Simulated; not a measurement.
The numbers below are computed, except where a source is named.
Species: Mt. Configuration: [Rn] 5f14 6d7 7s2 (a chosen configuration; the ground configuration is not known).

Level of theory: scalar-relativistic Kohn-Sham, r2SCAN, spin-unpolarised, spherical densities, finite nucleus; meta-GGA in the generalised Kohn-Sham scheme; Fermi nuclear charge, rms radius 6.02 fm (estimated from 0.836 A^(1/3) + 0.57 fm) (a radial shooting solver on a logarithmic mesh with Libxc functionals).

Energy parts (hartree):
| part | energy |
|---|---|
| total | -43594.8718 |
| kinetic | 56391.7315 |
| electron-nucleus | -115015.4787 |
| Hartree | 15676.1717 |
| exchange-correlation | -647.2962 |

Orbitals (lengths in bohr, moments of r in powers of bohr; <r^-3> diverges for s and p1/2):
\begin{tabular}{lrrr}
orbital & occ. & eigenvalue (hartree) & <r^-3> \\ \hline
1s & 2 & -6565.271 & - \\
2s & 2 & -1320.163 & - \\
2p & 6 & -1010.986 & 101900 \\
3s & 2 & -351.6264 & - \\
3p & 6 & -268.5973 & 26540 \\
3d & 10 & -215.0346 & 2419 \\
4s & 2 & -99.02301 & - \\
4p & 6 & -72.07193 & 7618 \\
4d & 10 & -51.58195 & 652.8 \\
4f & 14 & -32.14856 & 152.5 \\
5s & 2 & -24.83290 & - \\
5p & 6 & -16.01393 & 2093 \\
5d & 10 & -8.65058 & 157.4 \\
6s & 2 & -4.18031 & - \\
6p & 6 & -1.90698 & 383.1 \\
5f & 14 & -1.86940 & 25.32 \\
7s & 2 & -0.30725 & - \\
6d & 7 & -0.22254 & 14.01 \\
\end{tabular}

The highest occupied level is 6d at -6.056 eV. Summed over all electrons, <r^2> = 81.40 bohr^2, which gives a Langevin (diamagnetic) susceptibility term of -64.5 x 10^-6 cm^3/mol. The density falls to 0.001 e/bohr^3 at r = 4.52 bohr. The electron density at the nucleus is 3.074e+07 e/bohr^3 (large components only).

Cost: the calculation behind this took 0.17 s on one thread (processor not recorded).
